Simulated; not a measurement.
# Which method gave which barrier?

Saddle point of CH12N2Si, closed shell (CH₆Si ([CH3][SiH3]) + NH₃ + NH₃ → CH₇NSi ([CH3][SiH2][NH2]) + NH₃ + H₂; bonds formed: Si1–N7, H2–H8, H6–N9; bonds broken: Si1–H2, H6–N7, H8–N9), PBE0-D4/def2-TZVP structure:

| atom | x (Å) | y (Å) | z (Å) |
| --- | --- | --- | --- |
| Si1 | -0.2776 | 0.2793 | -1.1958 |
| H2 | -0.0822 | -1.3522 | -0.6098 |
| H3 | -0.6108 | 1.7384 | -1.5837 |
| H4 | -0.5443 | -0.3332 | -2.5353 |
| C5 | 1.5212 | 0.6528 | -0.7156 |
| H6 | -0.7230 | -0.1783 | 1.3164 |
| N7 | -1.5472 | 0.3354 | 0.1434 |
| H8 | 0.2003 | -1.3337 | 0.7127 |
| N9 | 0.0619 | -0.8986 | 1.7167 |
| H10 | 1.5390 | 1.2600 | 0.1973 |
| H11 | 1.9713 | 1.2749 | -1.4939 |
| H12 | 2.1413 | -0.2339 | -0.5657 |
| H13 | -2.0433 | 1.2197 | 0.1413 |
| H14 | -2.2278 | -0.4095 | 0.0297 |
| H15 | 0.9048 | -0.4481 | 2.0537 |
| H16 | -0.2833 | -1.5727 | 2.3888 |

Program: an electronic-structure code. Basis: def2-TZVPP, with def2-QZVPP for the basis limit. Cores are frozen in the correlated methods. B3LYP uses VWN-RPA correlation. Extrapolation: Hartree–Fock as exp(−7.88 √X), correlation as X^−2.97. Four methods, as single points on the PBE0-D4 structures, gave these electronic barriers from the start structure: 1.373, 1.740, 1.931, 2.630 eV.

Q: The methods were, in alphabetical order, B3LYP-D4, BHLYP-D4, HF, PBE-D4. Which gave which? (Judge from chemistry; the calculation decides.)

A: Computed: PBE-D4 1.373; B3LYP-D4 1.740; BHLYP-D4 1.931; HF 2.630 eV. For comparison, CCSD(T) at an estimated basis limit (MP2 extrapolated from triple and quadruple zeta, plus CCSD(T) − MP2 in triple zeta) gives 1.801 eV.

No T1 diagnostic of these runs exceeds 0.011.

Labels in which every atom is bracketed show which atoms are joined, not bond orders.

For scale, one of the runs: CCSD(T)/def2-TZVPP, 303 basis functions, launched by `dft run in.yaml --threads 8 --pin off --events-out ev --progress --plain --max-ram 19148MiB`. Hardware: 8 CPU threads of an Arm Neoverse V1, shared host. Wall time 2.6 min; peak host memory 11 GiB.
